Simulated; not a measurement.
Results of a calculation; reference values are marked as such.
Ni XXVI, 3 electrons, occupied as [He] 2s1 (the NIST ground configuration).

Code: a radial shooting solver on a logarithmic mesh with Libxc functionals. Model: Dirac Kohn-Sham, PBE, spin-unpolarised, spherical densities, finite nucleus; Fermi nuclear charge, rms radius 3.7757 fm.

Energy parts (hartree):
part                       energy
total                  -862.46150
kinetic                 881.20973
electron-nucleus      -1772.48005
Hartree                  48.51483
exchange-correlation    -19.70601

Orbitals (lengths in bohr, moments of r in powers of bohr; <r^-3> diverges for s and p1/2; r(max) is where P^2 peaks):
orbital  occ.  eigenvalue (hartree)     <r^2>   r(max)  <1/r>  <r^-3>
1s1/2       2             -366.4988  0.003867  0.03530  28.24       -
2s1/2       1             -86.32474   0.05721   0.1917  6.823       -

The highest occupied level is 2s1/2 at -2349.0 eV. For comparison, the ionisation energy in NIST's Atomic Spectra Database is 2399.3 eV (theoretical). In exact Kohn-Sham theory the highest level is minus the ionisation energy, but local and semilocal functionals leave it too shallow, through self-interaction and a potential that decays too fast; potentials with the right tail come closer. Summed over all electrons, <r^2> = 0.06495 bohr^2, which gives a Langevin (diamagnetic) susceptibility term of -0.0514 x 10^-6 cm^3/mol.

Beside tabulated values, note that spin-unpolarised runs miss the spin-polarisation part of the exchange energy of open shells.

Time and hardware: the run behind this took 0.02 s (wall time) on one thread (processor not recorded).
